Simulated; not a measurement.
Problem. Species: Th LXXXII. Configuration: [He] 2s2 2p5. Method: scalar-relativistic Kohn-Sham, SCAN, spin-polarised, spherical densities, finite nucleus; open shells are filled with parallel spins first (spin-orbit coupling, left out, can overturn this in heavy ions); meta-GGA in the generalised Kohn-Sham scheme; Fermi nuclear charge, rms radius 5.7848 fm; computed with a radial shooting solver on a logarithmic mesh with Libxc functionals. Some entries of the table are withheld. Estimate them.

| orbital | occ. | eigenvalue (eV) | <r^2> (bohr^2) |
|---|---|---|---|
| 1s up | 1 | (1) | 0.0002778 |
| 1s down | 1 | (2) | 0.0002777 |
| 2s up | 1 | -28568.82 | 0.004016 |
| 2s down | 1 | -28529.57 | 0.004021 |
| 2p up | 3 | -25301.28 | 0.003499 |
| 2p down | 2 | -25255.93 | 0.003505 |

Solution. 
(1) 1s up eigenvalue (eV): -118804.4
(2) 1s down eigenvalue (eV): -118779.9

The run behind this took 0.13 s (wall time) on one thread (processor not recorded).
